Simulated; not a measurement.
Rn3+, 83 electrons, occupied as [Hg] 6p2.75 6d0.25 (fractional occupations, a model configuration).

Method: scalar-relativistic Kohn-Sham, HCTH/407, spin-polarised, spherical densities, finite nucleus; open shells are filled with parallel spins first (spin-orbit coupling, left out, can overturn this in heavy ions); Fermi nuclear charge, rms radius 5.6915 fm; computed with a radial shooting solver on a logarithmic mesh with Libxc functionals.

Energy parts (Ry):
| part | energy |
|---|---|
| total | -47115.6767 |
| kinetic | 53977.1316 |
| electron-nucleus | -117962.8458 |
| Hartree | 17733.5070 |
| exchange-correlation | -863.4695 |

Orbitals (lengths in bohr, moments of r in powers of bohr; r(max) is where P^2 peaks; r(90%) holds 90 % of the orbital's charge):
orbital  occ.  eigenvalue (Ry)    r(max)       <r^4>  r(90%)
1s up       1        -7244.042  0.009132   2.788e-07  0.0277
1s down     1        -7244.035  0.009132   2.788e-07  0.0277
2s up       1        -1322.253   0.05344  0.00003937  0.0985
2s down     1        -1322.249   0.05344  0.00003937  0.0985
2p up       3        -1122.595   0.04490  0.00003373  0.0947
2p down     3        -1122.589   0.04490  0.00003373  0.0947
3s up       1        -326.3421    0.1508    0.001399   0.239
3s down     1        -326.3381    0.1508    0.001399   0.239
3p up       3        -269.8366    0.1519    0.001596   0.248
3p down     3        -269.8320    0.1519    0.001596   0.248
3d up       5        -215.5652    0.1238    0.001225   0.233
3d down     5        -215.5609    0.1238    0.001225   0.233
4s up       1        -79.71151    0.3374     0.02951   0.510
4s down     1        -79.70536    0.3374     0.02950   0.510
4p up       3        -61.18362    0.3575     0.03998   0.551
4p down     3        -61.17686    0.3575     0.03997   0.551
4d up       5        -40.79026    0.3618     0.05193   0.591
4d down     5        -40.78244    0.3618     0.05191   0.591
4f up       7        -18.53137    0.3199     0.07087   0.637
4f down     7        -18.52262    0.3199     0.07082   0.636
5s up       1        -17.27202    0.7189      0.6154    1.09
5s down     1        -17.25499    0.7191      0.6150    1.09
5p up       3        -11.84247    0.7992       1.043    1.24
5p down     3        -11.82803    0.7996       1.034    1.24
5d up       5         -5.82254    0.9310       2.668    1.58
5d down     5         -5.78771    0.9304       2.535    1.55
6s up       1         -3.88597     1.620       17.28    2.51
6s down     1         -3.68931     1.592       18.76    2.58
6p up    2.75         -2.67835     1.934       36.33    3.02
6p down     0         -2.51492     1.944       44.98    3.26
6d up    0.25         -1.42253     2.615       152.3    4.35
6d down     0         -1.42185     3.007       106.4    3.88

The highest occupied level is 6d up at -19.355 eV. The configuration is held as typed, so some empty levels lie below it. Summed over all electrons, <r^2> = 49.08 bohr^2, which gives a Langevin (diamagnetic) susceptibility term of -38.9 x 10^-6 cm^3/mol. Spin moment in Bohr magnetons: 3.

The run behind this took 0.68 s (wall time) on one thread (processor not recorded).
